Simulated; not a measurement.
An input meant for (ClGaNH)4 cubane (Ga₄N₄Cl₄H₄) (charge 0, singlet; atoms displaced at random, 0.03 Å in each coordinate).

```yaml
crystal:
  periodic: [false, false, false]
  atoms:
    - {symbol: Ga, position_ang: [-1.137174, 1.285742, -0.398333]}
    - {symbol: Cl, position_ang: [-2.592509, 2.810066, -0.872599]}
    - {symbol: N, position_ang: [0.796550, 1.494279, -0.002257]}
    - {symbol: Ga, position_ang: [1.324214, -0.009492, -1.194858]}
    - {symbol: Cl, position_ang: [2.792805, -0.058804, -2.707296]}
    - {symbol: N, position_ang: [-0.663826, -0.333398, -1.547867]}
    - {symbol: Ga, position_ang: [-0.833671, -1.554945, 0.020858]}
    - {symbol: Cl, position_ang: [-1.851241, -3.440185, 0.081352]}
    - {symbol: N, position_ang: [-1.262695, 0.003101, 1.198024]}
    - {symbol: Ga, position_ang: [0.684898, 0.355634, 1.583980]}
    - {symbol: Cl, position_ang: [1.542305, 0.712977, 3.530351]}
    - {symbol: N, position_ang: [1.140228, -1.261147, 0.325933]}
    - {symbol: H, position_ang: [1.225778, 2.378033, -0.047143]}
    - {symbol: H, position_ang: [-1.062154, -0.502542, -2.440663]}
    - {symbol: H, position_ang: [-1.997402, 0.032340, 1.874763]}
    - {symbol: H, position_ang: [1.835300, -1.952168, 0.580508]}
basis:
  gaussian: {orbitals: def2-SVPD}
total_charge: -2
hamiltonian: {xc: {name: PBE}, dispersion: d3bjatm}
scf: {omitted_lower_state_checks: [starts]}
```

```sh
$ dft run in.yaml --threads 2 --pin off --events-out ev --progress --plain --max-ram 32768MiB --backend cuda --devices 0, --max-vram 18GiB
```

It prints (some lines left out):

```
Functional definition: PBE
3720 factors; their error is unknown
mean field evaluation 1: about -265513.3931 eV, gradient 1.2e2 eV
mean field evaluation 2: about -265418.4792 eV, gradient 2.3e2 eV
mean field evaluation 4: about -265534.3898 eV, gradient 1.9e1 eV
mean field evaluation 8: about -265535.1937 eV, gradient 3.0e-1 eV
mean field evaluation 16: about -265535.0650 eV, gradient 4.3e-3 eV
mean field -265535.06497516 eV, -9758.2336517057 hartree, gradient 4.8e-5 eV, S^2 0.000000; 0 other end points of the search recorded, 0 dependent functions left out
reference -265535.06501730 eV, -9758.2336532541 hartree; 113, 113 occupied and 259, 259 virtual orbitals, 3720 factors
Total energy: -265535.83392294 eV, -9758.2619100155 hartree
Checks for a lower state left out: starts
```

Question: Something in this input is off. What?

Answer: The charge is far from what the species holds (-2 typed, 0 meant). The run converged. The result belongs to that input, not to the species as meant.

The run behind this (16 atoms in its input) took 7 s on one NVIDIA H100 GPU, with 2 threads of AMD EPYC 7R13. The host and GPU were shared, and the program was a development build.
